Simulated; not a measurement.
Input file for C₄H₁₀O₃, SMILES `COC(OC)OC`:

```yaml
crystal:
  periodic: [false, false, false]
  atoms:
    - {symbol: C, position_ang: [1.250334, 0.997821, 1.767044]}
    - {symbol: O, position_ang: [1.316087, 0.359832, 0.512711]}
    - {symbol: C, position_ang: [0.219973, -0.422903, 0.225480]}
    - {symbol: O, position_ang: [0.452853, -1.141276, -0.923030]}
    - {symbol: C, position_ang: [0.764249, -0.360611, -2.064969]}
    - {symbol: O, position_ang: [-0.891552, 0.417422, 0.128244]}
    - {symbol: C, position_ang: [-2.111146, -0.281443, 0.051000]}
    - {symbol: H, position_ang: [1.075980, 0.269086, 2.569650]}
    - {symbol: H, position_ang: [2.215896, 1.475545, 1.928258]}
    - {symbol: H, position_ang: [0.459387, 1.751415, 1.793555]}
    - {symbol: H, position_ang: [0.044640, -1.174818, 1.014908]}
    - {symbol: H, position_ang: [0.012083, 0.414627, -2.233157]}
    - {symbol: H, position_ang: [1.745742, 0.107692, -1.965523]}
    - {symbol: H, position_ang: [0.772145, -1.048858, -2.908997]}
    - {symbol: H, position_ang: [-2.906586, 0.462910, 0.056561]}
    - {symbol: H, position_ang: [-2.178286, -0.877539, -0.864529]}
    - {symbol: H, position_ang: [-2.241820, -0.948903, 0.912804]}
basis:
  gaussian: {orbitals: def2-SVP}
correlation: {method: ccsd_t}
```

```sh
$ dft run in.yaml --threads 2 --pin off --events-out ev --progress --plain --max-ram 32768MiB --backend cuda --devices 0, --max-vram 18GiB
```

Output of the program, abridged:

```
Functional definition: HF
1488 factors; integrals over basis functions are off by at most 1.5e-3 eV
mean field evaluation 1: about -10379.1004 eV, gradient 4.0e1 eV
mean field evaluation 2: about -10379.1120 eV, gradient 4.0e1 eV
mean field evaluation 4: about -10382.8169 eV, gradient 4.7e0 eV
mean field evaluation 8: about -10382.8721 eV, gradient 1.2e-4 eV
mean field -10382.87205511 eV, -381.5635102620 hartree, gradient 1.3e-6 eV, S^2 0.000000; 0 other end points of the search recorded, 0 dependent functions left out
7 core orbitals not correlated: weight in the atoms' cores, before any rotation towards them, 1.000 or more for the frozen orbitals, at most 0.000 for the correlated occupied ones
reference -10382.87205511 eV, -381.5635102620 hartree; 22, 22 occupied and 119, 119 virtual orbitals, 1488 factors
second order -30.27683564 eV of doubles, -0.00000000 eV of singles
cycle   1  -31.17788574 eV  change   -9.0e-1 eV  update   1.2e-1
cycle   2  -31.94820642 eV  change   -7.7e-1 eV  update   3.2e-2
cycle   3  -32.12471837 eV  change   -1.8e-1 eV  update   1.6e-2
cycle   4  -32.11894515 eV  change    5.8e-3 eV  update   3.3e-3
cycle   5  -32.11935284 eV  change   -4.1e-4 eV  update   1.4e-3
cycle   6  -32.11994465 eV  change   -5.9e-4 eV  update   4.3e-4
cycle   7  -32.11963559 eV  change    3.1e-4 eV  update   1.5e-4
cycle   8  -32.11953964 eV  change    9.6e-5 eV  update   4.6e-5
cycle   9  -32.11954454 eV  change   -4.9e-6 eV  update   1.5e-5
perturbative correction -0.85623757 eV, -0.0314661503 hartree
Total energy: -10415.84783723 eV, -382.7753479028 hartree
```

Run time 6.5 s (2 threads of an AMD EPYC 7R13 on a shared host and a share of an NVIDIA H100 80 GB); peak host memory 0.81 GiB.

MP2 recovers 91.8 % of the CCSD(T) correlation energy and the triples give 2.6 %; T1 = 0.0106.
